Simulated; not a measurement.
All-electron atom: Fe V in [Ar] 3d4.

Calculated with a radial shooting solver on a logarithmic mesh with Libxc functionals: Dirac Kohn-Sham, PBE, spin-unpolarised, spherical densities, point nucleus; open shells are shared between the two j in proportion to 2j + 1; speed of light set to 171.295 atomic units (1.25 times the physical value, a model run).

Energy parts (eV):
total: -34422.566
kinetic: 34719.743
electron-nucleus: -80896.763
Hartree: 13215.829
exchange-correlation: -1461.375

Orbitals (lengths in bohr, moments of r in powers of bohr):
orbital  occ.  eigenvalue (eV)       <r^4>  small-component weight
1s1/2       2        -7034.843  0.00005499                5.58e-03
2s1/2       2        -876.4779     0.01253                1.02e-03
2p1/2       2        -764.3699    0.009324                1.01e-03
2p3/2       4        -756.4438    0.009584                1.00e-03
3s1/2       2        -151.6551      0.8497                2.31e-04
3p1/2       2        -118.4689       1.080                2.08e-04
3p3/2       4        -117.4282       1.106                2.06e-04
3d3/2     1.6         -63.5692       2.273                1.52e-04
3d5/2     2.4         -63.4412       2.289                1.51e-04

The highest occupied level is 3d5/2 at -63.441 eV. The density falls to 0.001 e/bohr^3 at r = 2.51 bohr.

The calculation behind this took 0.12 s (wall time) on one thread (processor not recorded).
